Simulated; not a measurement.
AlF2H3OSi (`[F][Al]([F])[O][SiH3]`). Total charge 0; spin multiplicity 1.

```xyz
8

F    -1.6122    1.6990   -1.9135
Al   -0.5060    1.6027   -0.7147
F     0.1428    2.9963   -0.1605
O    -0.0569    0.1391   -0.0824
Si    0.4023   -1.2826    0.5689
H    -0.7464   -2.2241    0.5755
H     0.8681   -1.0698    1.9632
H     1.5084   -1.8606   -0.2364
```

(1) What are the harmonic wavenumbers in cm⁻¹ at PBE0-D4/def2-TZVP (finite differences of forces, unscaled)? (An estimate is asked.)

## Answers

(1) The program gave: 8i, 29, 72, 230, 248, 298, 512, 731, 735, 827, 943, 955, 957, 988, 1182, 2229, 2230, 2230.

Wall times of runs on this molecule (8 atoms): PBE0-D4/def2-TZVP relaxation, 29 s; PBE0-D4/def2-TZVP vibrational analysis, 2.2 min. They ran on 2 threads (processor not recorded). The program was a development build.
